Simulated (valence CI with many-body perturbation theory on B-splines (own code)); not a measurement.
# Cf26+: calculated level list

Method: configuration interaction combined with many-body perturbation theory (CI+MBPT): four valence electrons over a frozen Dirac-Fock core [Xe] 4f14, radial functions for each j: 7 s, 7 p, 8 d, 6 f, 4 g, 1 h, with the one-electron correlation potential Σ1, the two-electron term Σ2, the three-electron term Σ3, Breit, model QED; selected CI, second order for the rest, scaled by the run's own slope (own B-spline code, finite nucleus).

The last digits are not significant, and no measured levels were compared; by estimate large intervals hold to a few tenths of a per cent, small ones and those within an open d or f shell to about a per cent. Excitations out of the core, of the other parity, are not computed and may begin above about 93 eV (a cautious bound); beyond it only levels of the ground parity were kept, without lifetimes.

Levels 1 to 36 of 36, with energies above the lowest level, (5d3/2^4) J=0. "Leading %" is the weight of the configuration and term that name the level; weights of strongly mixed levels are sums over their largest components and can fall short. In the jj column 3d3/2^4 stands for four electrons in 3d with j = 3/2. Lifetimes count E1, E2, E3, M1 and M2 decay at the calculated energies, and are blank where another channel may lead or the interval is too uncertain; long ones can be off by a factor of two.

```tsv
No.	Configuration	Term	J	E (cm⁻¹)	Leading %	Second component	Lifetime	Leading jj
1	5d4	3P	0	0	60	27 % 5d4 5D		5d3/2^4 (98 %)
2	5d4	5D	1	112940	58	41 % 5d4 3P	27.7 μs	5d3/2^3 5d5/2 (99 %)
3	5d4	3F	4	139340	28	24 % 5d4 3H		5d3/2^3 5d5/2 (98 %)
4	5d4	5D	2	142390	35	18 % 5d4 3D	2.05 ms	5d3/2^3 5d5/2 (94 %)
5	5d4	3F	3	149140	30	20 % 5d4 3G	86.7 ms	5d3/2^3 5d5/2 (96 %)
6	5d4	5D	0	244550	66	22 % 5d4 1S	10.8 μs	5d3/2^2 5d5/2^2 (98 %)
7	5d4	5D	2	245590	52	15 % 5d4 3F	15.5 μs	5d3/2^2 5d5/2^2 (95 %)
8	5d4	3H	4	251760	40	36 % 5d4 5D	27.2 μs	5d3/2^2 5d5/2^2 (98 %)
9	5d4	5D	3	253720	49	31 % 5d4 3G	27.2 μs	5d3/2^2 5d5/2^2 (94 %)
10	5d4	3H	5	263890	67	33 % 5d4 3G	52.8 μs	5d3/2^2 5d5/2^2 (100 %)
11	5d4	3D	1	270860	42	41 % 5d4 3P	26.6 μs	5d3/2^2 5d5/2^2 (96 %)
12	5d4	1I	6	271690	53	47 % 5d4 3H	50.4 ms	5d3/2^2 5d5/2^2 (99 %)
13	5d4	3F	3	278310	45	23 % 5d4 3D	39.3 μs	5d3/2^2 5d5/2^2 (98 %)
14	5d4	3G	4	280810	54	39 % 5d4 1G	123 μs	5d3/2^2 5d5/2^2 (98 %)
15	5d4	3F	2	282560	33	29 % 5d4 3D	84.8 μs	5d3/2^2 5d5/2^2 (98 %)
16	5d4	3F	2	307560	51	29 % 5d4 3P	20.1 μs	5d3/2^2 5d5/2^2 (97 %)
17	5d4	3F	4	316340	65	27 % 5d4 1G	72.0 μs	5d3/2^2 5d5/2^2 (97 %)
18	5d4	1D	2	339670	43	29 % 5d4 3P	256 μs	5d3/2^2 5d5/2^2 (94 %)
19	5d4	3P	0	369840	56	44 % 5d4 1S	47.2 μs	5d3/2^2 5d5/2^2 (85 %)
20	5d4	5D	4	384450	38	23 % 5d4 3H	12.2 μs	5d3/2 5d5/2^3 (96 %)
21	5d4	3F	3	386110	42	30 % 5d4 5D	10.8 μs	5d3/2 5d5/2^3 (97 %)
22	5d4	3D	1	395860	49	28 % 5d4 3P	8.61 μs	5d3/2 5d5/2^3 (97 %)
23	5d4	3G	5	399860	67	33 % 5d4 3H	21.9 μs	5d3/2 5d5/2^3 (100 %)
24	5d4	3H	6	402570	53	47 % 5d4 1I	25.7 μs	5d3/2 5d5/2^3 (99 %)
25	5d4	3F	2	414260	46	38 % 5d4 3P	13.4 μs	5d3/2 5d5/2^3 (96 %)
26	5d4	3D	3	418750	36	31 % 5d4 1F	18.0 μs	5d3/2 5d5/2^3 (98 %)
27	5d4	1S	0	433590	75	20 % 5d4 3P	23.3 μs	5d3/2 5d5/2^3 (82 %)
28	5d4	3P	1	445130	88	8 % 5d4 3D	14.9 μs	5d3/2 5d5/2^3 (98 %)
29	5d4	3F	3	446210	64	32 % 5d4 1F	21.4 μs	5d3/2 5d5/2^3 (99 %)
30	5d4	1G	4	449500	65	23 % 5d4 3F	18.1 μs	5d3/2 5d5/2^3 (97 %)
31	5d4	1D	2	455110	60	26 % 5d4 3P	20.3 μs	5d3/2 5d5/2^3 (91 %)
32	5d4	3F	4	536420	46	21 % 5d4 1G	8.27 μs	5d5/2^4 (98 %)
33	5d4	1D	2	554740	33	25 % 5d4 3D	8.06 μs	5d5/2^4 (95 %)
34	5d4	3P	0	603730	53	44 % 5d4 1S	6.41 μs	5d5/2^4 (93 %)
35	5d3 6s	5F	1	1398900	49	38 % 5d3 6s 3D		5d3/2^3 6s (97 %)
36	5d3 6s	3D	2	1405300	25	22 % 5d3 6s 5F		5d3/2^3 6s (98 %)
```

The ionisation energy to 5d3 4F_3/2 of the next ion comes out as 746.28 eV (NIST: 744 ± 4 eV (theoretical)). All 36 levels together are meant to be complete up to 750080 cm⁻¹.

Cost: the calculation behind this needed 3.9 min (wall time) on one thread of Intel Xeon at 2.3 GHz. The host was shared with other jobs, which can slow a run.
